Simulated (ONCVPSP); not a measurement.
**Fr, ONCV: configuration errors across variants**

Fr (Z = 87), optimised norm-conserving Vanderbilt (ONCV), made with ONCVPSP 4.0.1 (PW91, scalar-relativistic). Core [Xe] 4f14 5d10, reference 6s2 6p6 7s0.5 7p0.5. Waves: 6s+7s: rc 3.30 bohr, ncon 3, nbas 7, qcut 4.2 1/bohr, 2 projectors; 6p+7p: rc 3.90 bohr, ncon 4, nbas 7, qcut 2.9 1/bohr, 2 projectors; d scattering state at 0.24 Ha: rc 3.70 bohr, ncon 3, nbas 7, qcut 2.2 1/bohr, 3 projectors, debl 2.9 Ha. Local part: polynomial inside 2.55 bohr (lpopt 5, dvloc0 6 Ha). Core correction: none.

In the d channel the program set the typed energies aside and used 0.050, 2.950, 5.850 Ha.

All-electron excitation energies from the reference (eV): (1) 6s2 6p6 7s1 7p0 -0.791; (2) 6s2 6p6 7s0 7p0 3.274; (3) 6s2 6p6 7s0.5 7p0 0.741; (4) 6s1 6p6 7s1 7p0 32.593.

A true bound ghost makes a file unfit for plane-wave use even where its test errors are small: the radial tests pick states by their node count and pass the ghost by.

Errors AE − PS in meV (a dash: test not solved or not reliable):

```
    change   (1)   (2)   (3)   (4)  bound ghosts  GHOST(+) flags above zero
      base  -0.1  -0.2  -0.2  -176             d                          d
p: rc 2.82  -0.1  -0.1  -0.2  -200             d                          d
p: rc 3.18  -0.1  -0.1  -0.2  -185             d                          d
p: rc 3.36  -0.1  -0.1  -0.2  -178             d                          d
 p: rc 3.8  -0.1  -0.1  -0.2  -174             d                          d
p: rc 4.16  -0.2  -0.7  -0.2  -184             d                          d
p: rc 4.86  -1.3  -6.2  -0.3  -201             d                          d
 p: rc 5.4  -2.7   -16  -0.7  -207             d                          d
p: rc 5.66  -3.1   -21  -1.1  -205             d                          d
```

Question: Give the same row for: p: rc 4.52.

Answer: -0.7, -2.5, -0.2, -193; bound ghosts: d; GHOST(+) flags above zero: d.

Timing: 10 timed runs behind this took 7.5 to 8.6 s of wall time each (median 8 s), on one thread (processor not recorded).
